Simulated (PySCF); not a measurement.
Isomers of C7H12Si2, mass 152.048 u with the commonest isotopes. The calculation used PBE0/pcSseg-1 in PySCF (dipole) on a GFN2-xTB geometry, gas phase. One conformer each, none proved a minimum here; rigid rotors.

Task: Order these by rotational constant B, smallest first.
A. `[SiH3:1][CH2:2][SiH2:3][c:4]1[cH:5][cH:6][cH:7][cH:8][cH:9]1` with Si1–C2–Si3–C4 -77°, C2–Si3–C4–C5 6°
B. `[CH:1]#[C:2][Si@@:3]1([SiH3:4])[CH2:5][CH2:6][CH2:7][C:8]1=[CH2:9]` with C2–Si3–C5–C6 88°, Si3–C5–C6–C7 41°, C5–C6–C7–C8 -47°, C6–C7–C8–C9 -150°
C. `C[C@@H]1[SiH2]C=C1C#CC[SiH3]`

Result: C (422.4 MHz), A (617.0 MHz), B (933.5 MHz).

Task: Order these by rotational constant C, smallest first.
A. `C[C@@H]1[SiH2]C=C1C#CC[SiH3]`
B. `[CH:1]#[C:2][C@@H:3]1[SiH2:4][CH:5]=[C:6]1[CH2:7][CH2:8][SiH3:9]` with C5–C6–C7–C8 -87°, C6–C7–C8–Si9 -179°
C. `[SiH3:1][CH2:2][SiH2:3][c:4]1[cH:5][cH:6][cH:7][cH:8][cH:9]1` with Si1–C2–Si3–C4 -77°, C2–Si3–C4–C5 6°
D. `[CH:1]#[C:2][Si@@:3]1([SiH3:4])[CH2:5][CH2:6][CH2:7][C:8]1=[CH2:9]` with C2–Si3–C5–C6 88°, Si3–C5–C6–C7 41°, C5–C6–C7–C8 -47°, C6–C7–C8–C9 -150°

Result: A (402.1 MHz), B (503.7 MHz), C (518.8 MHz), D (819.6 MHz).

Task: Order these by radius of gyration √(Σ m r²/M), largest first.
A. `[CH:1]#[C:2][Si@@:3]1([SiH3:4])[CH2:5][CH2:6][CH2:7][C:8]1=[CH2:9]` with C2–Si3–C5–C6 88°, Si3–C5–C6–C7 41°, C5–C6–C7–C8 -47°, C6–C7–C8–C9 -150°
B. `[SiH3:1][CH2:2][SiH2:3][c:4]1[cH:5][cH:6][cH:7][cH:8][cH:9]1` with Si1–C2–Si3–C4 -77°, C2–Si3–C4–C5 6°
C. `[CH:1]#[C:2][C@@H:3]1[SiH2:4][CH:5]=[C:6]1[CH2:7][CH2:8][SiH3:9]` with C5–C6–C7–C8 -87°, C6–C7–C8–Si9 -179°
D. `C[C@@H]1[SiH2]C=C1C#CC[SiH3]`

Result: D (2.937 Å), C (2.614 Å), B (2.569 Å), A (2.267 Å).

```tsv
SMILES	point group	Ia (u·Å²)	Ib (u·Å²)	Ic (u·Å²)	κ	μa (D)	μb (D)	μc (D)
C#C[Si@@]1([SiH3])CCCC1=C	C1	405.29	541.36	616.61	-0.47	0.61	0.03	0.24
[SiH3]C[SiH2]c1ccccc1	C1	213.16	819.13	974.22	-0.89	0.36	0.18	0.51
C#C[C@@H]1[SiH2]C=C1CC[SiH3]	C1	246.23	828.34	1003.33	-0.86	0.37	0.66	0.04
C[C@@H]1[SiH2]C=C1C#CC[SiH3]	C1	170.70	1196.38	1256.69	-0.98	1.14	0.44	0.37
```

Timing: 4 timed runs behind this (PBE0/pcSseg-1 NMR shielding; inputs of 21 atoms) needed 47 s to 1.7 min of wall time each, on one thread of various Arm Neoverse and Intel Xeon processors. The hosts were shared with other jobs.
